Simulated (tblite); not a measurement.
Give a GFN2-xTB geometry of `C1C=C(S[SiH2]C1)C`.

```xyz
17
C5H10SSi angstrom
C      2.561   -0.221   -0.675
C      1.217   -0.085   -0.041
C      0.367   -1.087    0.150
C     -0.980   -0.954    0.789
C     -1.901   -0.045   -0.039
Si    -1.212    1.722   -0.112
S      0.849    1.579    0.486
H      2.606    0.376   -1.585
H      3.328    0.153    0.001
H      2.771   -1.260   -0.918
H      0.651   -2.071   -0.199
H     -0.867   -0.521    1.789
H     -1.432   -1.941    0.899
H     -2.000   -0.462   -1.043
H     -2.898   -0.047    0.402
H     -1.806    2.615    0.874
H     -1.261    2.262   -1.468
```

Any rigid rotation of these coordinates is as good. Atoms count from 1 in this order. Si6 (SiH2 silicon) is distorted tetrahedral (angles from 104.1° to 113.4°). The 6-membered ring C2–C3–C4–C5–Si6–S7 has internal angles of 100.2° to 124.8°; it is puckered, 0.31 Å rms from its mean plane, widest ring torsion 64°. Of the pairs four or more bonds apart, H10···H11 is among the closest relative to their van der Waals radii: 2.38 Å, 99 % of the sum of Bondi's values. The C–C distances run from 1.327 Å (C2=C3, drawn double) to 1.536 Å (C4–C5, drawn single), a spread of 0.209 Å.

Bonds between heavy atoms (Å): C1–C2 1.493, C2=C3 1.327, C3–C4 1.497, C4–C5 1.536, C5–Si6 1.899, Si6–S7 2.150, C2–S7 1.784.

The geometry is computed with GFN2-xTB (gas phase).

Point group: C1 (no symmetry element, even within 0.4 Å). Its GFN2-xTB frequencies are all real (lowest 46 cm⁻¹). One conformer, not necessarily the lowest (C2–C3–C4–C5 63°, C3–C4–C5–Si6 -64°, C4–C5–Si6–S7 17°, C5–Si6–S7–C2 29°).

Wall-clock times with 17 atoms in the input: GFN2-xTB harmonic vibrations run, 1.1 s; GFN2-xTB geometry optimisation, 1.6 s. They ran on one thread of Arm Neoverse N1. Each time covers all that its run computed. The hosts were shared with other jobs, which can slow a run.
